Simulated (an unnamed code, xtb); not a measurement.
## Isomers of CHClISi in order of energy

3 gas-phase structures of CHClISi, found in a search over its isomers (lower ones may exist). Each was relaxed with GFN2-xTB:

A. a doublet given by its coordinates
B. a doublet given by its coordinates
C. `Cl/[SiH]=[C]/I`, a doublet

A (Å):

```json
{"atom": "C", "x (Å)": "-0.2167", "y (Å)": "-0.3151", "z (Å)": "1.0600"}
{"atom": "Cl", "x (Å)": "2.2049", "y (Å)": "1.4756", "z (Å)": "-0.0010"}
{"atom": "I", "x (Å)": "0.2310", "y (Å)": "-1.9083", "z (Å)": "-0.2840"}
{"atom": "Si", "x (Å)": "0.2473", "y (Å)": "1.3619", "z (Å)": "0.5350"}
{"atom": "H", "x (Å)": "-1.2033", "y (Å)": "-0.4795", "z (Å)": "1.4760"}
```

Close contacts (Å): C1–I3 2.13, C1–Si4 1.82, Cl2–Si4 2.03, C1–H5 1.08.

B (Å):

```xyz
5

C    -0.2075    0.7654   -0.5355
Cl    0.6115    0.8327   -2.0447
I    -1.5267   -0.4595    2.3058
Si   -1.4316   -0.5522   -0.1930
H    -0.3666    1.7621   -0.1331
```

Close contacts (Å): C1–Cl2 1.72, C1–Si4 1.83, I3–Si4 2.50, C1–H5 1.09.

**Question.** Make a reasoned guess at their ranking by r2SCAN-D4/def2-SVP single-point energy.

**Answer.** Calculated order at r2SCAN-D4/def2-SVP: A (0.000), B (0.077), C (1.480) eV.

Energies above the lowest of each column, in eV; the last columns are at BLYP-D3(BJ)/def2-SVP geometries and were run for some of them only (a dash: not run or not comparable):

```
structure  GFN2-xTB  HF/STO-3G  r2SCAN-D4/def2-SVP  BLYP-D3(BJ)/def2-SVP  CCSD(T)/def2-SVP
        A     0.202      0.000               0.000                 0.000             0.000
        B     0.000      0.142               0.077                 0.144             0.119
        C     0.570      1.675               1.480                     –                 –
```

CCSD(T)/def2-SVP puts A lowest of those it was run on; GFN2-xTB picks B. Some further structures that were screened fall inside this span and aren't listed. Frequencies (BLYP-D3(BJ)/def2-SVP) were run for A, B alone. Open shells are spin-unrestricted, some with notable spin contamination. Atoms past krypton carry core potentials in the def2 sets, without spin–orbit terms.

Programs: unnamed code, xtb 6.7.1.

Wall time of the runs with 5 atoms in the input: unnamed code (14 runs), 1.3 to 70 s each. They ran on one thread of Arm Neoverse V2. Each time covers all that its run computed. The hosts were shared with other jobs. The unnamed code was a development build.
